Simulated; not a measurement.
Charge is removed step by step from the 6d3/2 level of neutral protactinium, starting from [Rn] 5f2 6d(3/2: 1, 5/2: 0) 7s2. Calculated with a radial shooting solver on a logarithmic mesh with Libxc functionals: Dirac Kohn-Sham, PBE, spin-unpolarised, spherical densities, point nucleus; open shells fill j = l - 1/2 first.

| removed (e) | E - E(0) (eV) | eigenvalue (eV) | E minus straight line (eV) |
|---|---|---|---|
| 0 | 0.000 | -2.547 | 0.000 |
| 0.125 | 0.363 | -3.266 | -0.341 |
| 0.25 | 0.818 | -4.010 | -0.590 |
| 0.375 | 1.367 | -4.779 | -0.744 |
| 0.5 | 2.013 | -5.571 | -0.801 |
| 0.625 | 2.760 | -6.385 | -0.758 |
| 0.75 | 3.610 | -7.218 | -0.611 |
| 0.875 | 4.566 | -8.070 | -0.359 |
| 1 | 5.629 | -8.941 | 0.000 |

Removing the whole electron costs 5.629 eV by Delta-SCF, against 2.547 eV from minus the eigenvalue at the starting occupation. Slater's transition state (half an electron removed) gives 5.571 eV. Integrating minus the eigenvalue over the occupation (Janak's theorem) gives 5.629 eV. The mean slope of the eigenvalue, de/dn, is 6.39 eV per electron. Ionisation energy of Pa in the NIST Atomic Spectra Database: 5.9 eV (semi-empirical).

Beside tabulated values, note that spin-unpolarised runs miss the spin-polarisation part of the exchange energy of open shells.

Timing: 9 timed runs behind this needed 0.3 to 0.47 s of wall time each (median 0.33 s), on one thread (processor not recorded).
